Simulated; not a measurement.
Fm LXXX, 21 electrons, occupied as [Ar] 3d3 (the NIST ground configuration).

Method: non-relativistic Kohn-Sham, LDA (Slater exchange, Perdew-Wang correlation), spin-unpolarised, spherical densities, point nucleus; relativity is left out, which matters for an element this heavy; computed with a radial shooting solver on a logarithmic mesh with Libxc functionals.

Energy parts (Ry):
| part | energy |
|---|---|
| total | -47755.4666 |
| kinetic | 47750.8505 |
| electron-nucleus | -99794.7162 |
| Hartree | 4758.6107 |
| exchange-correlation | -470.2115 |

Orbitals (lengths in bohr, moments of r in powers of bohr):
orbital  occ.  eigenvalue (Ry)  <1/r>
1s          2        -9260.380  99.40
2s          2        -2018.497  23.84
2p          6        -1977.283  23.85
3s          2        -815.8182  9.999
3p          6        -798.4032  9.962
3d          3        -769.5148  9.872
4s          0        -437.6871  5.417
4p          0        -429.8218  5.388

The highest occupied level is 3d at -10469.8 eV. Virial ratio -V/T = 2.00010. Summed over all electrons, <r^2> = 0.2621 bohr^2, which gives a Langevin (diamagnetic) susceptibility term of -0.208 x 10^-6 cm^3/mol. The density falls to 0.001 e/bohr^3 at r = 0.46 bohr. The electron density at the nucleus is 7.203e+05 e/bohr^3. For comparison, the ionisation energy in NIST's Atomic Spectra Database is 10860 eV (theoretical). In exact Kohn-Sham theory the highest level is minus the ionisation energy, but local and semilocal functionals leave it too shallow, through self-interaction and a potential that decays too fast; potentials with the right tail come closer.

Beside tabulated values, note that spin-unpolarised runs miss the spin-polarisation part of the exchange energy of open shells.

The calculation behind this took 0.06 s of wall time on one thread (processor not recorded).
